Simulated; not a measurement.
Values are calculated unless marked as measured or tabulated.
Isoelectronic series with 39 electrons, all held in the configuration [Kr] 4d1 5s2, which need not be the ground one along the series. Code: a radial shooting solver on a logarithmic mesh with Libxc functionals. Model: scalar-relativistic Kohn-Sham, PBE, spin-polarised, spherical densities, finite nucleus; open shells are filled with parallel spins first (spin-orbit coupling, left out, can overturn this in heavy ions); Fermi nuclear charge, rms radius of each element as measured or else 0.836 A^(1/3) + 0.57 fm. Total energies (hartree) and orbital eigenvalues (eV):

ion    E (hartree)    5s down      5s up      4d up
Ru5+   -4523.41029   -55.0689   -55.4918   -76.8768
In10+  -5845.74528  -140.5163  -141.0282  -202.9928
Xe15+  -7356.31663  -257.0507  -257.6603  -375.1158
Pr20+   -9060.6106  -404.2552  -404.9674  -591.7956
Gd25+  -10965.2214  -582.4230  -583.2419  -852.5042
Tm30+  -13078.1431  -792.2300  -793.1598  -1157.076
W35+   -15408.6749  -1034.638  -1035.683  -1505.530
Au40+  -17968.0507  -1310.895  -1312.062  -1898.000
Po45+  -20769.4458  -1622.551  -1623.845  -2334.696
Ac50+  -23828.9273  -1971.522  -1972.953  -2815.884
Pu55+  -27165.2286  -2360.126  -2361.702  -3341.880
Es60+  -30804.2894  -2791.417  -2793.150  -3913.020
Rf65+  -34773.3715  -3268.875  -3270.782  -4529.700
Mt70+  -39111.1632  -3797.158  -3799.257  -5192.314
Fl75+  -43864.4044  -4381.960  -4384.275  -5901.293

Timing: 15 timed runs behind this needed 0.14 to 0.17 s of wall time each (median 0.16 s), on one thread (processor not recorded).
